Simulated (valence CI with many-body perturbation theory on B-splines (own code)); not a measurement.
**Basis-set convergence for Ac⁷⁶⁺**

Computed by relativistic CI+MBPT: three valence electrons over a frozen Dirac-Fock core [Ne], radial functions for each j: 9 s, 9 p, 8 d, 6 f, 3 g, 1 h, with the one-electron correlation potential Σ1 (screened to all orders), the two-electron term Σ2, the three-electron term Σ3, Breit, model QED; selected single and double excitations, second order for the rest, scaled by the run's own slope (own B-spline code, finite nucleus).

No measured spectrum was set against this ion. As an estimate, large intervals hold to a few tenths of a per cent, small ones and those within an open d or f shell to about a per cent.

The reference run has the lowest level (3s^2 3p1/2) J=1/2 and an ionisation energy of 10665.7 eV. Its largest variational space holds 8332 state functions.

Levels are named by their leading jj configuration (3d3/2^4 stands for four electrons in 3d with j = 3/2), which in mixed levels can hold well under half, so a name can repeat and another be missing. Letters in brackets count levels of one name in rising energy.

Changed runs:
A. basis 6 s, 6 p, 5 d, 3 f, 1 g
B. basis 5 s, 5 p, 4 d, 2 f

Excitation energies of the reference run in cm⁻¹, and shifts in cm⁻¹:

```tsv
Level	Reference	A	B
(3s 3p1/2^2) J=1/2	1847790	-76	-136
(3s^2 3p3/2) J=3/2	7203570	-42	-121
(3s 3p1/2 3p3/2) J=3/2 [a]	8725290	-252	-734
(3s 3p1/2 3p3/2) J=5/2	8917240	-65	-208
(3s 3p1/2 3p3/2) J=3/2 [b]	9100140	-52	-157
(3s 3p1/2 3p3/2) J=1/2	9228220	-34	-10
(3s^2 3d3/2) J=3/2	9624690	+286	+923
(3s 3p1/2 3d3/2) J=3/2 [a]	10841900	-158	-473
(3p1/2^2 3p3/2) J=3/2	11000300	-124	-262
(3s^2 3d5/2) J=5/2	11052500	+238	+633
(3s 3p1/2 3d3/2) J=5/2	11061900	+80	+140
(3s 3p1/2 3d3/2) J=1/2	11345300	+182	+498
Ionisation energy (eV)	10665.7	-0.022	-0.079
```

Run times: 3 timed runs behind this needed 10 to 16 s of wall time each, on one thread of Arm Neoverse V1. The hosts were shared with other jobs.
